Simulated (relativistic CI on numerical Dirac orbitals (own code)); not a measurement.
## Sensitivity of the levels of U LXVI to α

Computed by Dirac-Coulomb-Breit CI, KLI orbitals optimised for each configuration, derivatives by finite differences, unscaled Slater integrals, QED left out (own radial code, finite nucleus).

Configuration list (outside the closed core [Ne]): 3s2.3p6.3d9, 3s2.3p5.3d10, 3s.3p6.3d10, 3s2.3p6.3d8.4s, 3s2.3p6.3d8.4p, 3s2.3p4.3d10.4s, 3s2.3p6.3d8.4d, 3s2.3p5.3d9.4s. Levels of other configurations are missing.

With x = (α/α₀)² − 1 an excitation energy changes as ω = ω₀ + qx; K = 2q/ω₀ is the relative enhancement. Terms are leading LS components, so labels can repeat.

Lowest level 3s2.3p6.3d9 2D_5/2.

| Level | ω₀ (cm⁻¹) | q (cm⁻¹) |
| --- | --- | --- |
| 3s2.3p6.3d9 2D_3/2 | 1526271 | 1.57e+06 |
| 3s2.3p5.3d10 2P°_3/2 | 5719729 | 1.883e+06 |
| 3s2.3p5.3d10 2P°_1/2 | 13230421 | 1.245e+07 |
| 3s.3p6.3d10 2S_1/2 | 16083901 | 1.329e+07 |
| 3s2.3p6.3d8.4s 4F_9/2 | 22126773 | -5.238e+06 |
| 3s2.3p6.3d8.4s 2F_7/2 | 22161310 | -5.228e+06 |
| 3s2.3p6.3d8.4s 2D_5/2 | 22234946 | -5.226e+06 |
| 3s2.3p6.3d8.4s 2D_3/2 | 22252935 | -5.219e+06 |
| 3s2.3p6.3d8.4s 2S_1/2 | 22466426 | -5.196e+06 |
| 3s2.3p6.3d8.4p 4D°_7/2 | 23299509 | -4.904e+06 |
| 3s2.3p6.3d8.4p 2G°_9/2 | 23316506 | -4.908e+06 |
| 3s2.3p6.3d8.4p 2P°_3/2 | 23407602 | -4.895e+06 |
| 3s2.3p6.3d8.4p 2F°_5/2 | 23416784 | -4.897e+06 |

At this charge energies of transitions that change n are usually good to better than 1 %, and those within a shell (Δn = 0) to a few per cent.

Question: Which transition from the lowest level has the largest |K|?

Answer: 3s2.3p6.3d9 2D_3/2 at 1526271 cm⁻¹, K = 2.06.
